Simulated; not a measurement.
Values are calculated unless marked as measured or tabulated.
Numerical settings for neutral darmstadtium, [Rn] 5f14 6d9 7s1. Code: a radial shooting solver on a logarithmic mesh with Libxc functionals. Model: scalar-relativistic Kohn-Sham, PBE, spin-polarised, spherical densities, finite nucleus; open shells are filled with parallel spins first (spin-orbit coupling, left out, can overturn this in heavy ions); Fermi nuclear charge, rms radius 6.05 fm (estimated from 0.836 A^(1/3) + 0.57 fm). The defaults (mesh step 0.008 in ln r, mesh end at 40 bohr or more with all orbitals vanishing there, Anderson mixing 0.5 over 9 steps, residual threshold near 1e-9 with the energy settled to 1e-9 hartree or 1e-11 of itself, here a cap of 86 iterations) give E = -44674.314 hartree and 6d at -5.189 eV in 15 iterations. Run on one thread of a shared host, so times are rough (Arm Neoverse V1): 0.4 s of CPU time, 0.4 s wall, 15 iterations on 2440 mesh points. One setting is changed at a time: mesh step in ln r 0.005; mesh step in ln r 0.003; mesh step in ln r 0.02; mesh end (bohr) 5; mesh end (bohr) 8; residual threshold 1e-05; residual threshold 0.001; mixing 2.5; linear mixing, mixing 0.2; linear mixing, mixing 0.5; mixing history 20; iteration cap 2. Which runs fail to converge, and which converge to a wrong energy?

Answer. Not converged within the cap: linear mixing, mixing 0.2; iteration cap 2. Settings that end as converged yet miss the energy by more than 1 mhartree: mesh end (bohr) 5 (+0.0921 hartree); mesh end (bohr) 8 (+0.00126 hartree).
